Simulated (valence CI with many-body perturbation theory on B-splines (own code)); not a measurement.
**Pa50+ in brief**

Level of theory: configuration interaction combined with many-body perturbation theory (CI+MBPT): five valence electrons over a frozen Dirac-Fock core [Kr], radial functions for each j: 7 s, 7 p, 8 d, 6 f, 4 g, 1 h, with the one-electron correlation potential Σ1, the two-electron term Σ2, the three-electron term Σ3, Breit, model QED; selected CI, second order for the rest (own B-spline code, finite nucleus).

No measured spectrum was set against this ion. As an estimate, large intervals hold to a few tenths of a per cent, small ones and those within an open d or f shell to about a per cent. The list stops below the first excitations out of the core. Only levels of the ground parity were solved; by the run's estimate the other parity begins above the list, which can be wrong where configurations are misplaced.

Levels are named by their leading jj configuration (3d3/2^4 stands for four electrons in 3d with j = 3/2), which in mixed levels can hold well under half, so a name can repeat and another be missing.

Rates and lifetimes use the calculated energies. Strong lines usually hold to 10 to 20 %, long lifetimes can be off by a factor of two.

Problem. What is the ground level?

Solution. (4d3/2^4 4d5/2) J=5/2, composition 27 % 4d⁵ ²D + 23 % 4d⁵ ⁴P + 19 % 4d⁵ ²F, g = 1.248.

Problem. What is the ionisation energy?

Solution. 2838.5 eV; NIST lists 2837 ± 4 eV (theoretical).

Problem. How well does LS coupling describe the low levels?

Solution. Among the lowest 20 levels the leading LS term, summed over configurations, holds 49 % on average. For single configurations the figures are 49 % in LS and 98 % in jj coupling. Terms mix most in the J = 5/2 level at 0 cm⁻¹, where the leading one holds 27 %.

Run time: the run behind this took 3.8 min of wall time on one thread of Arm Neoverse V1. The host was shared with other jobs, which can slow a run.
